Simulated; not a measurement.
# CH2NOSn (SMILES O=C=[N][SnH2]): the energy to break a bond

CH2NOSn: 6 atoms, total charge 0, spin state doublet. As SMILES, `O=C=[N][SnH2]`. The shape was relaxed beforehand at PBE0/def2-SVP.

```xyz
6

O     1.6970   -2.1138    1.2060
C     1.0782   -1.2369    0.7351
N     0.4807   -0.3060    0.2632
Sn   -1.1165    0.5600   -0.6665
H    -0.4221    1.3049   -2.0634
H    -1.6752    1.7278    0.4794
```

Wanted: the dissociation energy of the C2–O1 bond into doublet CH2NSn and triplet O (shapes relaxed at PBE0/def2-SVP, no zero-point term). 1 Eh = 2625.50 kJ/mol = 27.2114 eV. Totals in Eh; open shells run unrestricted unless said.

```tsv
level	program	CH2NOSn	doublet CH2NSn	triplet O
UPBE/def2-SVP (core potential)	unnamed code	-383.241765	-308.076549	-74.914670
RPA@PBE/def2-SVP (core potential), 7 core orbitals frozen	unnamed code	-382.362812	-307.264497	-74.910122
UMP2/def2-SVP (core potential), 7 core orbitals frozen	unnamed code	-382.102258	-307.059507	-74.821402
```

**Question.** Work out the dissociation energy at each level.

**Answer.** 
1. UPBE/def2-SVP (core potential): (-308.076549) + (-74.914670) − (-383.241765) = 0.250546 Eh = 657.8 kJ/mol = 6.82 eV.
2. RPA@PBE/def2-SVP (core potential): (-307.264497) + (-74.910122) − (-382.362812) = 0.188193 Eh = 494.1 kJ/mol = 5.12 eV.
3. UMP2/def2-SVP (core potential): (-307.059507) + (-74.821402) − (-382.102258) = 0.221349 Eh = 581.2 kJ/mol = 6.02 eV.

The levels span 494 to 658 kJ/mol; no measured value is set beside them. A bond enthalpy at 298 K also holds the loss of zero-point energy and thermal terms.

Run times: 9 timed runs behind this took 0.06 to 6.9 s of wall time each (median 2 s), on one thread of Arm Neoverse V1. Launch command of the longest: `dft run run.yaml --threads 1 --pin off --max-ram 3480MiB --events-out events.jsonl --progress --plain --runs-dir runs`. The hosts were shared with other jobs. The program was a development build.
